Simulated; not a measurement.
All-electron atom: Dy VIII in [Kr] 4d10 4f9 5s2 5p2.

Method: Dirac Kohn-Sham, relativistic LDA (MacDonald-Vosko exchange, VWN5 correlation), spin-unpolarised, spherical densities, finite nucleus; open shells fill j = l - 1/2 first; Fermi nuclear charge, rms radius 5.2218 fm; computed with a radial shooting solver on a logarithmic mesh with Libxc functionals.

Energy parts (Ry):
part                       energy
total                 -24249.3717
kinetic                26507.0696
electron-nucleus      -59335.0072
Hartree                 9041.8810
exchange-correlation    -463.3151

Orbitals (lengths in bohr, moments of r in powers of bohr; <r^-3> diverges for s and p1/2; r(90%) holds 90 % of the orbital's charge):
| orbital | occ. | eigenvalue (Ry) | <1/r> | <r^-3> | r(90%) | <r^4> | small-component weight |
|---|---|---|---|---|---|---|---|
| 1s1/2 | 2 | -3920.611 | 74.23 | - | 0.0384 | 1.008e-06 | 6.03e-02 |
| 2s1/2 | 2 | -659.6334 | 17.79 | - | 0.139 | 0.0001573 | 1.34e-02 |
| 2p1/2 | 2 | -628.4825 | 17.78 | - | 0.123 | 0.00009656 | 1.35e-02 |
| 2p3/2 | 4 | -570.3377 | 15.58 | 10920 | 0.132 | 0.0001289 | 1.24e-02 |
| 3s1/2 | 2 | -152.5883 | 6.503 | - | 0.345 | 0.006035 | 4.29e-03 |
| 3p1/2 | 2 | -138.8530 | 6.424 | - | 0.337 | 0.005434 | 4.23e-03 |
| 3p3/2 | 4 | -126.7680 | 5.863 | 2349 | 0.356 | 0.006744 | 3.94e-03 |
| 3d3/2 | 4 | -102.9445 | 5.751 | 398.9 | 0.327 | 0.004791 | 3.83e-03 |
| 3d5/2 | 6 | -100.2901 | 5.613 | 351.8 | 0.333 | 0.005123 | 3.75e-03 |
| 4s1/2 | 2 | -36.02577 | 2.725 | - | 0.764 | 0.1477 | 1.38e-03 |
| 4p1/2 | 2 | -30.58492 | 2.620 | - | 0.788 | 0.1661 | 1.30e-03 |
| 4p3/2 | 4 | -27.86475 | 2.426 | 529.2 | 0.832 | 0.2064 | 1.19e-03 |
| 4d3/2 | 4 | -18.84184 | 2.211 | 76.75 | 0.904 | 0.2854 | 1.02e-03 |
| 4d5/2 | 6 | -18.34473 | 2.163 | 66.64 | 0.920 | 0.3057 | 9.93e-04 |
| 4f5/2 | 6 | -7.47649 | 1.690 | 10.47 | 1.24 | 1.044 | 6.41e-04 |
| 4f7/2 | 3 | -7.40232 | 1.672 | 10.11 | 1.26 | 1.086 | 6.30e-04 |
| 5s1/2 | 2 | -10.34714 | 1.105 | - | 1.72 | 3.838 | 3.35e-04 |
| 5p1/2 | 2 | -8.68500 | 1.013 | - | 1.87 | 5.284 | 2.90e-04 |
| 5p3/2 | 0 | -8.21129 | 0.9557 | 93.01 | 1.96 | 6.363 | 2.68e-04 |

The highest occupied level is 4f7/2 at -100.71 eV. The configuration is held as typed, so some empty levels lie below it. For comparison, the ionisation energy in NIST's Atomic Spectra Database is 127 eV (theoretical). In exact Kohn-Sham theory the highest level is minus the ionisation energy, but local and semilocal functionals leave it too shallow, through self-interaction and a potential that decays too fast; potentials with the right tail come closer.

Beside tabulated values, note that spin-unpolarised runs miss the spin-polarisation part of the exchange energy of open shells.

Time and hardware: the run behind this took 0.13 s (wall time) on one thread (processor not recorded).
